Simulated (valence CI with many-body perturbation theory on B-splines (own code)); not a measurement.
Values are calculated unless marked as measured or tabulated.
# Hyperfine factors and g values of Fr⁸¹⁺

Level of theory: configuration interaction combined with many-body perturbation theory (CI+MBPT): four valence electrons over a frozen Dirac-Fock core [He], a basis of 11 s, 11 p, 10 d, 8 f, 5 g, 2 h functions for each j, with the one-electron correlation potential Σ1 (screened to all orders), the two-electron term Σ2, the three-electron term Σ3, Breit, model QED; selected single and double excitations, second order for the rest, scaled by the run's own slope (own B-spline code, finite nucleus).

The last digits are not significant, and no measured levels were compared; by estimate large intervals hold to a few tenths of a per cent, small ones and those within an open d or f shell to about a per cent. Among the levels kept, up to 1100 cm⁻¹ of a level comes from second order outside the variational space, and about a tenth of that is noise between levels of different J, which matters for small intervals.

A/g_I is the dipole constant over the nuclear g factor μ/I (μ in nuclear magnetons, uniformly magnetised nucleus), B/Q the quadrupole constant per barn. Both hold the static response of the core; the bare values leave it out. Large factors of s and p1/2 electrons are usually good to 5 to 10 %; those of open d and f shells near neutrality can be off by tens of per cent, and small factors of p3/2, d and f electrons come from cancelling terms and can be off by a factor of two or in sign, in half-filled shells by more. B is blank for J = 1/2, where it vanishes, and for nearly pure S terms. Energies count from the lowest level. Levels with J = 0 are left out.

Levels are named by their leading jj configuration (3d3/2^4 stands for four electrons in 3d with j = 3/2), which in mixed levels can hold well under half, so a name can repeat and another be missing. Letters in brackets count levels of one name in rising energy.

```tsv
Level	E (Ry)	g	A/g_I (MHz)	A/g_I bare	B/Q (MHz/b)	B/Q bare
(2s^2 2p1/2 2p3/2) J=1	223.1	1.456	-2570000	-2520000	1460000	1470000
(2s^2 2p1/2 2p3/2) J=2	224.3	1.114	5440000	5440000	2830000	2840000
(2s 2p1/2^2 2p3/2) J=2	252.4	1.462	1.38e+07	1.37e+07	2860000	2870000
(2s 2p1/2^2 2p3/2) J=1	260.5	1.109	-1.10e+07	-1.09e+07	1580000	1580000
(2s^2 2p3/2^2) J=2	450.3	1.279	1450000	1470000	95000	95100
(2s 2p1/2 2p3/2^2) J=2 [a]	473.0	1.534	9530000	9470000	284000	285000
(2s 2p1/2 2p3/2^2) J=3	476.5	1.276	1.24e+07	1.24e+07	-8550	-8600
(2s 2p1/2 2p3/2^2) J=1 [a]	484.9	1.291	-1.41e+07	-1.39e+07	-615000	-616000
(2s 2p1/2 2p3/2^2) J=2 [b]	485.4	1.028	-1200000	-1110000	-201000	-201000
(2s 2p1/2 2p3/2^2) J=1 [b]	485.8	1.265	3.34e+07	3.32e+07	380000	380000
(2p1/2^2 2p3/2^2) J=2	516.4	1.287	1360000	1420000	91900	92000
(2s 2p3/2^3) J=2	705.8	1.429	1.40e+07	1.39e+07	-2970000	-2980000
(2s 2p3/2^3) J=1	713.8	1.132	-1.11e+07	-1.10e+07	-1350000	-1350000
(2p1/2 2p3/2^3) J=1	741.3	1.456	-2670000	-2570000	-1460000	-1460000
(2p1/2 2p3/2^3) J=2	742.6	1.107	5420000	5440000	-3020000	-3020000
(2s^2 2p1/2 3s) J=1	1131.6	1.283	1.63e+07	1.62e+07	-17800	-17800
(2s^2 2p1/2 3p1/2) J=1	1139.7	0.615	1.15e+07	1.14e+07	-4170	-4180
(2s 2p1/2^2 3s) J=1	1158.6	1.971	3.31e+07	3.28e+07	5150	5150
(2s 2p1/2^2 3p1/2) J=1	1167.8	1.305	2.83e+07	2.81e+07	-7330	-7340
(2s^2 2p1/2 3p3/2) J=2	1207.8	1.133	4710000	4710000	906000	907000
(2s^2 2p1/2 3p3/2) J=1	1207.9	1.492	-3800000	-3770000	457000	458000
(2s^2 2p1/2 3d3/2) J=2	1213.6	0.731	4590000	4580000	180000	181000
(2s^2 2p1/2 3d3/2) J=1	1215.7	0.823	-4060000	-4050000	83400	83900
(2s^2 2p1/2 3d5/2) J=2	1231.0	1.288	-1870000	-1870000	204000	205000
(2s^2 2p1/2 3d5/2) J=3	1231.4	1.082	3010000	3000000	174000	175000
(2s 2p1/2^2 3p3/2) J=2	1235.4	1.466	1.22e+07	1.21e+07	852000	853000
(2s 2p1/2^2 3p3/2) J=1	1235.8	1.145	-1.23e+07	-1.22e+07	462000	462000
(2s 2p1/2^2 3d3/2) J=1	1241.1	0.477	-1.26e+07	-1.24e+07	82600	83100
(2s 2p1/2^2 3d3/2) J=2	1241.5	1.084	1.30e+07	1.29e+07	161000	162000
(2s 2p1/2^2 3d5/2) J=3	1258.1	1.312	8660000	8580000	167000	168000
(2s 2p1/2^2 3d5/2) J=2	1259.6	1.040	-8410000	-8330000	136000	137000
```

Time and hardware: the run behind this took 1.8 min on one thread of Arm Neoverse V1. The host was shared with other jobs.
